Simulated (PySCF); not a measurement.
Two species compared at the same levels of theory.

First species: C5H4F4O2.
Z-matrix (Å and degrees, GFN2-xTB geometry), rows numbered from 1:
```
F 
C   1  1.3350
F   2  1.3562  1  106.56
O   2  1.3620  1  108.26  3  -119.43
C   4  1.4099  2  114.38  1  -166.31
O   5  1.4097  4  110.71  2    74.57
C   6  1.3621  5  114.41  4    73.41
F   7  1.3560  6  110.97  5    78.10
F   7  1.3352  6  108.29  5  -165.34
C   5  1.4779  4  122.05  2   -73.98
C  10  1.3093  5   63.72  4  -104.12
H   2  1.1054  1  109.28  3   115.88
H   7  1.1054  6  113.95  5   -43.54
H  10  1.0617  5  144.86 11   178.83
H  11  1.0617  5  144.84 10   179.36
```

Second species: C₃H₁₃FSSi₃.
Numbering: `[F:1][C@@H:2]([SiH3:3])[CH2:4][CH2:5][SiH2:6][S:7][SiH3:8]` (hydrogens: H9 on C2; H10, H11, H12 on Si3; H13, H14 on C4; H15, H16 on C5; H17, H18 on Si6; H19, H20, H21 on Si8)

Geometry (GFN2-xTB, Å), atoms numbered from 1 in this order:
```xyz
21
C3H13FSSi3 angstrom
F     -2.8919   -0.4842   -1.7407
C     -2.4530    0.2914   -0.6643
Si    -3.7367    0.1021    0.7525
C     -1.0446   -0.1465   -0.2878
C     -0.0430    0.0929   -1.4168
Si     1.7167   -0.4465   -0.9763
S      2.2713    0.7255    0.7445
Si     4.3192    0.1957    1.0789
H     -2.4285    1.3172   -1.0535
H     -5.0555    0.3955    0.1968
H     -3.3688    1.0508    1.8026
H     -3.6739   -1.2759    1.2361
H     -0.7393    0.4077    0.6017
H     -1.0675   -1.2086   -0.0343
H     -0.0480    1.1552   -1.6717
H     -0.3750   -0.4452   -2.3057
H      1.7981   -1.8569   -0.6027
H      2.6605   -0.1527   -2.0521
H      4.7057    1.0618    2.1777
H      4.3791   -1.2199    1.4221
H      5.0661    0.4576   -0.1451
```

Levels: PBE0/pcSseg-1 for dipole moment, HOMO energy, LUMO energy and HOMO–LUMO gap; GFN2-xTB for rotational constant A and rotational constant C. Geometries: GFN2-xTB. All species are isolated and taken at one optimised geometry, non-relativistic unless stated. Electronic properties by PySCF.

Dipoles, sizes and rotational constants follow the conformer. The torsions of the flexible species, by atom-mapped SMILES:
- `[F:1][CH:2]([F:3])[O:4][C:5]1([O:6][CH:7]([F:8])[F:9])[CH:10]=[CH:11]1`: F1–C2–O4–C5 -166°, C2–O4–C5–O6 75°, O4–C5–O6–C7 73°, C5–O6–C7–F8 78°
- `[F:1][C@@H:2]([SiH3:3])[CH2:4][CH2:5][SiH2:6][S:7][SiH3:8]`: F1–C2–C4–C5 63°, C2–C4–C5–Si6 180°, C4–C5–Si6–S7 -60°, C5–Si6–S7–Si8 -175°

Values for the first species:

* Dipole moment: 2.03 D
* HOMO energy: -8.82 eV
* LUMO energy: -0.87 eV
* HOMO–LUMO gap: 7.95 eV
* Rotational constant A: 1.764 GHz
* Rotational constant C: 0.569 GHz

(1) Estimate the same properties for the second species, and the change in each.

Answers

(1) 
```tsv
property	first	second	second less first
dipole moment	2.03 D	1.07 D	-0.96 D
HOMO energy	-8.82 eV	-7.28 eV	+1.54 eV
LUMO energy	-0.87 eV	-0.06 eV	+0.81 eV
HOMO–LUMO gap	7.95 eV	7.22 eV	-0.73 eV
rotational constant A	1.764 GHz	2.283 GHz	+0.519 GHz
rotational constant C	0.569 GHz	0.288 GHz	-0.281 GHz
```

On the first: The dipole matches unit charges of opposite sign 0.42 Å apart (1 e·Å = 4.8032 D). A dipole of 2.03 D is allowed in C2, and pure rotational transitions are dipole-allowed.

On the second: A dipole of 1.07 D is allowed in C1, and pure rotational transitions are dipole-allowed. In atomic units the dipole is 0.42 e·bohr (1 au = 2.5417 D).

Run times: of two timed runs behind this (PBE0/pcSseg-1 NMR shielding; inputs of 15 to 21 atoms), the shorter took 59 s of wall time and the longer 80 s, on one thread of Arm Neoverse N1 or Arm Neoverse V2. The hosts were shared with other jobs, which can slow a run.
